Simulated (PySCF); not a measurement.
Input of a run (PBE0-D3(BJ)/def2-SVP geometry optimisation, gas phase, def2 core potentials past Kr (PySCF 2.14.0)), started from GFN1-xTB:
```
{"job": {"xc": "PBE0", "basis": "def2-SVP", "d3": "d3bj", "grid": 1, "maxiter": 30, "shake": 0.03, "kind": "geom"}, "charge": 0, "multiplicity": 1}
In     0.061340    -0.072590    -2.603690
C     -0.022120    -0.013710    -0.251330
N     -0.060800    -0.009280     0.886800
C      0.099850     0.001800     2.315870
H     -1.038120    -0.035740     2.652170
H      0.494730     0.905880     2.677450
H      0.552600    -0.898360     2.683060
H      1.743270     0.025930    -2.818760
H     -0.851660     1.490550    -2.751380
H     -0.854450    -1.471240    -2.785770
```

Output (energies in Eh, forces in Eh/bohr):
```
step   0  E = -324.34709548  max force = 0.098169
step   1  E = -324.36141247  max force = 0.008149
step   2  E = -324.36225437  max force = 0.002898
step   3  E = -324.36251022  max force = 0.002105
step   4  E = -324.36256404  max force = 0.001329
step   5  E = -324.36259477  max force = 0.000609
step   6  E = -324.36259710  max force = 0.000346
optimisation converged
```

Question: Summarise the run.

Answer: The energy falls by 0.422 eV over 7 energy and gradient evaluations, the largest force component goes from 0.0982 to 3.5e-04 Eh/bohr, and the atoms move by 0.070 Å rms after alignment. The bond that changes most is C4–H5 (ends: carbon bonded to N and 3 H; hydrogen on carbon), which shortens by 0.088 Å. Bonds longer at the end by more than 0.005 Å: 6 of 9; shorter: 3. Among the angles that change most is N3–C4–H5, from 100.0° to 109.7°. The energy never rose by more than 1e-6 Eh on the way. The first step brought 92 % of the lowering.

Question: What are the final bond lengths?

Answer: In1–C2 2.415 Å, In1–H8 1.741 Å, In1–H9 1.741 Å, In1–H10 1.741 Å, C2–N3 1.162 Å, N3–C4 1.408 Å, C4–H5 1.099 Å, C4–H6 1.099 Å, C4–H7 1.099 Å. Numbering counts from 1 in the input's order; the species is In(CNMe)H3, `[H][In]([H])([H])<-[C-]#[N+]C`.

The run used 98 basis functions and 47 SCF cycles in all.

Not checked by PBE0-D3(BJ)/def2-SVP frequencies.

Cost: the PBE0-D3(BJ)/def2-SVP geometry optimisation behind this (10 atoms in its input) took 25 s on one thread of Intel Xeon Platinum 8488C, with a peak memory of 0.4 GiB. The host was shared, so the time is rough.
